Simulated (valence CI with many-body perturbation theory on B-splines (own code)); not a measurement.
## Th49+: E2, M1 decay

Method: relativistic CI+MBPT: five valence electrons over a frozen Dirac-Fock core [Kr], radial functions for each j: 7 s, 7 p, 8 d, 6 f, 4 g, 1 h, with the one-electron correlation potential Σ1, the two-electron term Σ2, the three-electron term Σ3, Breit, model QED; selected CI, second order for the rest, scaled by the run's own slope (own B-spline code, finite nucleus).

No measured spectrum was set against this ion. As an estimate, large intervals hold to a few tenths of a per cent, small ones and those within an open d or f shell to about a per cent. Excitations out of the core, of the other parity, are not computed and may begin above about 177 eV (a cautious bound); beyond it only levels of the ground parity were kept, without lifetimes.

Lines 1 to 50 of 120 in falling wavelength, among levels below 1428700 cm⁻¹, chosen from the decays that carry over 1 % of a level's rate. Wavelengths and rates use the calculated energies. Electric multipoles are in the length gauge, E1 and E2 with the static RPA response of the core. Weak lines are less certain than strong ones. Lines between different terms over intervals too small for the method are left out, as are lines whose strength nearly cancels. The highest levels of a list are the least certain. Branching is blank where the lifetime is uncertain.

Levels are named by their leading jj configuration (3d3/2^4 stands for four electrons in 3d with j = 3/2), which in mixed levels can hold well under half, so a name can repeat and another be missing. Letters in brackets count levels of one name in rising energy.

```tsv
λ vac (nm)	Upper	Lower	Type	A (s⁻¹)	Branch %
993.9	(4d3/2^3 4d5/2^2) J=11/2	(4d3/2^3 4d5/2^2) J=7/2 [a]	E2	2.77e-07	
501.7	(4d3/2^3 4d5/2^2) J=9/2	(4d3/2^3 4d5/2^2) J=11/2	M1	5.73e+01	7.0
333.4	(4d3/2^3 4d5/2^2) J=9/2	(4d3/2^3 4d5/2^2) J=7/2 [a]	M1	2.27e+02	27.9
262.1	(4d3/2^3 4d5/2^2) J=5/2 [b]	(4d3/2^3 4d5/2^2) J=3/2 [a]	M1	3.50e+02	1.5
183.2	(4d3/2^3 4d5/2^2) J=1/2	(4d3/2^3 4d5/2^2) J=3/2 [a]	M1	3.00e+03	63.6
161.9	(4d3/2^3 4d5/2^2) J=7/2 [b]	(4d3/2^3 4d5/2^2) J=7/2 [a]	M1	4.17e+02	1.4
110.0	(4d3/2^3 4d5/2^2) J=3/2 [b]	(4d3/2^3 4d5/2^2) J=5/2 [b]	M1	1.18e+03	1.1
107.9	(4d3/2^3 4d5/2^2) J=5/2 [b]	(4d3/2^3 4d5/2^2) J=5/2 [a]	M1	4.83e+03	20.6
82.76	(4d3/2^2 4d5/2^3) J=3/2 [c]	(4d3/2^2 4d5/2^3) J=5/2 [c]	M1	6.80e+03	1.4
77.48	(4d3/2^3 4d5/2^2) J=3/2 [b]	(4d3/2^3 4d5/2^2) J=3/2 [a]	M1	3.54e+03	3.4
55.55	(4d3/2^2 4d5/2^3) J=5/2 [d]	(4d3/2^2 4d5/2^3) J=5/2 [b]	M1	1.12e+04	1.4
54.46	(4d3/2^3 4d5/2^2) J=3/2 [b]	(4d3/2^3 4d5/2^2) J=5/2 [a]	M1	2.61e+03	2.5
45.45	(4d3/2^2 4d5/2^3) J=5/2 [d]	(4d3/2^2 4d5/2^3) J=7/2 [a]	M1	1.05e+04	1.3
35.75	(4d3/2^2 4d5/2^3) J=1/2 [a]	(4d3/2^3 4d5/2^2) J=3/2 [b]	M1	1.30e+05	6.7
34.68	(4d3/2^2 4d5/2^3) J=3/2 [a]	(4d3/2^3 4d5/2^2) J=3/2 [b]	M1	5.91e+04	2.3
34.28	(4d3/2^2 4d5/2^3) J=5/2 [b]	(4d3/2^3 4d5/2^2) J=3/2 [b]	M1	6.84e+04	4.7
32.04	(4d3/2 4d5/2^4) J=11/2	(4d3/2^2 4d5/2^3) J=9/2 [c]	M1	2.35e+04	1.1
30.19	(4d3/2^2 4d5/2^3) J=5/2 [c]	(4d3/2^3 4d5/2^2) J=3/2 [b]	M1	3.59e+05	20.2
30.14	(4d3/2^2 4d5/2^3) J=3/2 [b]	(4d3/2^3 4d5/2^2) J=3/2 [b]	M1	7.37e+03	1.1
29.59	(4d3/2^2 4d5/2^3) J=9/2 [a]	(4d3/2^3 4d5/2^2) J=7/2 [b]	M1	1.34e+05	12.9
29.19	(4d3/2^2 4d5/2^3) J=7/2 [a]	(4d3/2^3 4d5/2^2) J=5/2 [b]	M1	2.45e+05	15.7
29.15	(4d3/2^2 4d5/2^3) J=5/2 [a]	(4d3/2^3 4d5/2^2) J=3/2 [a]	M1	6.77e+04	2.5
28.57	(4d3/2^2 4d5/2^3) J=5/2 [a]	(4d3/2^3 4d5/2^2) J=7/2 [a]	M1	1.73e+05	6.4
28.56	(4d3/2 4d5/2^4) J=3/2 [a]	(4d3/2^2 4d5/2^3) J=1/2 [b]	M1	6.62e+04	1.9
28.23	(4d3/2^2 4d5/2^3) J=1/2 [a]	(4d3/2^3 4d5/2^2) J=1/2	M1	5.11e+05	26.2
28.15	(4d3/2^3 4d5/2^2) J=5/2 [a]	(4d3/2^4 4d5/2) J=5/2	M1	1.39e+06	100.0
27.98	(4d3/2^2 4d5/2^3) J=1/2 [b]	(4d3/2^3 4d5/2^2) J=3/2 [b]	M1	4.52e+04	3.6
27.96	(4d3/2^2 4d5/2^3) J=7/2 [a]	(4d3/2^3 4d5/2^2) J=9/2	M1	3.49e+05	22.4
27.56	(4d3/2^2 4d5/2^3) J=3/2 [a]	(4d3/2^3 4d5/2^2) J=1/2	M1	1.32e+05	5.1
27.50	(4d3/2^2 4d5/2^3) J=11/2	(4d3/2^3 4d5/2^2) J=9/2	M1	1.51e+05	14.5
27.33	(4d3/2^2 4d5/2^3) J=5/2 [b]	(4d3/2^3 4d5/2^2) J=7/2 [b]	M1	1.52e+05	10.5
27.31	(4d3/2 4d5/2^4) J=7/2 [a]	(4d3/2^2 4d5/2^3) J=5/2 [c]	M1	2.56e+05	9.3
27.06	(4d3/2 4d5/2^4) J=5/2 [a]	(4d3/2^2 4d5/2^3) J=3/2 [a]	M1	3.02e+05	7.6
27.05	(4d3/2^2 4d5/2^3) J=9/2 [a]	(4d3/2^3 4d5/2^2) J=9/2	M1	1.35e+04	1.3
26.93	(4d3/2 4d5/2^4) J=9/2	(4d3/2^2 4d5/2^3) J=7/2 [c]	M1	2.00e+05	10.2
26.57	(4d3/2 4d5/2^4) J=3/2 [a]	(4d3/2^2 4d5/2^3) J=5/2 [c]	M1	2.84e+05	8.3
26.37	(4d3/2^2 4d5/2^3) J=3/2 [a]	(4d3/2^3 4d5/2^2) J=5/2 [b]	M1	4.45e+05	17.3
26.30	(4d3/2 4d5/2^4) J=7/2 [a]	(4d3/2^2 4d5/2^3) J=9/2 [b]	M1	2.30e+05	8.3
26.14	(4d3/2^2 4d5/2^3) J=5/2 [b]	(4d3/2^3 4d5/2^2) J=5/2 [b]	M1	5.18e+05	35.6
26.07	(4d3/2^2 4d5/2^3) J=11/2	(4d3/2^3 4d5/2^2) J=11/2	M1	8.94e+05	85.5
25.80	(4d3/2^2 4d5/2^3) J=7/2 [a]	(4d3/2^3 4d5/2^2) J=7/2 [a]	M1	5.62e+05	36.1
25.71	(4d3/2 4d5/2^4) J=5/2 [b]	(4d3/2^2 4d5/2^3) J=7/2 [c]	M1	1.43e+05	6.7
25.66	(4d3/2^2 4d5/2^3) J=9/2 [a]	(4d3/2^3 4d5/2^2) J=11/2	M1	3.48e+05	33.3
25.58	(4d3/2 4d5/2^4) J=11/2	(4d3/2^2 4d5/2^3) J=9/2 [b]	M1	2.04e+05	9.6
25.56	(4d3/2^2 4d5/2^3) J=9/2 [b]	(4d3/2^3 4d5/2^2) J=7/2 [b]	M1	1.54e+05	9.3
25.15	(4d3/2^2 4d5/2^3) J=5/2 [a]	(4d3/2^3 4d5/2^2) J=5/2 [a]	M1	2.46e+06	90.8
25.03	(4d3/2^2 4d5/2^3) J=7/2 [b]	(4d3/2^3 4d5/2^2) J=7/2 [b]	M1	1.77e+05	34.1
25.02	(4d3/2^2 4d5/2^3) J=9/2 [a]	(4d3/2^3 4d5/2^2) J=7/2 [a]	M1	5.47e+05	52.4
24.82	(4d3/2^3 4d5/2^2) J=7/2 [a]	(4d3/2^4 4d5/2) J=5/2	M1	6.37e+05	99.8
24.67	(4d3/2^2 4d5/2^3) J=5/2 [c]	(4d3/2^3 4d5/2^2) J=7/2 [b]	M1	5.34e+05	30.0
```

The run behind this needed 7 min of wall time on one thread of Intel Xeon at 2.3 GHz. The host was shared with other jobs, which can slow a run.
